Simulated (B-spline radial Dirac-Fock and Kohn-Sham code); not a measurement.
Auger decay of the M2 hole in No²⁺

System: nobelium as No²⁺, configuration [Rn] 5f14, inside a Watson sphere of charge -2 and radius 2.2 Å (a model of the Madelung potential; inside it an electron's potential energy is raised by 13.1 eV).

Level of theory: independent-particle rates on relativistic LDA orbitals of the hole state (multipoles up to L = 3, Coulomb Auger matrix elements, transition energies from Dirac-Fock); a radial B-spline solver. Kinetic energies are configuration averages from the vacuum level; the two-hole energies are estimated from single-hole states.

```tsv
transition	kinetic energy (eV)	width (meV)	share (%)
M2-M4N1	43.04	821	4.9
M2-M4N2	250.7	863	5.2
M2-M5N2	535.8	970	5.8
M2-M4N3	678.7	397	2.4
M2-M3N6	823.7	456	2.7
M2-M3N7	845.8	344	2.1
M2-M4N5	1077.1	572	3.4
M2-M4N6	1507.1	2660	15.9
M2-M4N7	1525.7	4240	25.3
M2-M4O7	2179.4	403	2.4
```

Coster-Kronig rates are the weakest part of this model and often come out 1.5 to 2.5 times too large. The listed channels hold 70 % of the non-radiative rate. Summed by principal shells, of 16.8 eV in all: MMN 75.8 %, MMO 11.5 %, MNN 8.5 %, MNO 2.9 %, MMP 0.8 %, MNP 0.3 %.

Values without a named source are computed, but for edge energies of neutral atoms, which are taken from tables.
